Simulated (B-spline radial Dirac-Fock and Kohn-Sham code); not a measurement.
**Auger decay of the 3d3/2 hole in Th⁴⁺**

System: thorium as Th⁴⁺, 1s2 2s2 2p6 3s2 3p6 3d10 4s2 4p6 4d10 4f14 5s2 5p6 5d10 6s2 6p6, inside a Watson sphere of charge -4 and radius 2.2 Å (a model of the Madelung potential; inside it an electron's potential energy is raised by 26.2 eV).

These are calculated numbers from a radial B-spline solver; the model is one-electron (LDA, Dirac) transition rates at Dirac-Fock energies. Kinetic energies are configuration averages from the vacuum level; the two-hole energies are estimated from single-hole states.

```
transition  kinetic energy (eV)  width (meV)  share (%)
   M4-M5O4                22.68          187        5.6
   M4-N1N4               1379.4          101        3.0
   M4-N3N4               1742.7          176        5.3
   M4-N4N4               1997.3          165        4.9
   M4-N4N5               2034.7          323        9.6
   M4-N4N6               2373.9          201        6.0
   M4-N4N7               2379.9          237        7.1
   M4-N5N6               2408.8          236        7.1
   M4-N6N6               2745.2          233        6.9
   M4-N6N7               2753.5          669       20.0
```

The listed channels hold 75 % of the non-radiative rate. Summed by principal shells, of 3.35 eV in all: MNN 79.3 %, MNO 12.5 %, MMO 6.4 %, MNP 0.7 %, MOO 0.7 %, MMP 0.3 %.
